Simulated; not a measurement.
The numbers below are computed, except where a source is named.
All-electron atom: Cm16+ in [Hg]. Code: a radial shooting solver on a logarithmic mesh with Libxc functionals. Model: scalar-relativistic Kohn-Sham, PBE, spin-unpolarised, spherical densities, point nucleus.

X-ray form factor f0, the Fourier transform of the density (f0(0) = 80):

sin(theta)/lambda (1/angstrom)  f0 (electrons)
0.05                                    79.677
0.1                                     78.725
0.15                                    77.197
0.2                                     75.172
0.25                                    72.750
0.3                                     70.039
0.4                                     64.168
0.5                                     58.283
0.6                                     52.842
0.8                                     43.915
1                                       37.290
1.25                                    31.018
1.5                                     26.021
2                                       18.841

Run time: the calculation behind this took 0.21 s of wall time on one thread (processor not recorded).
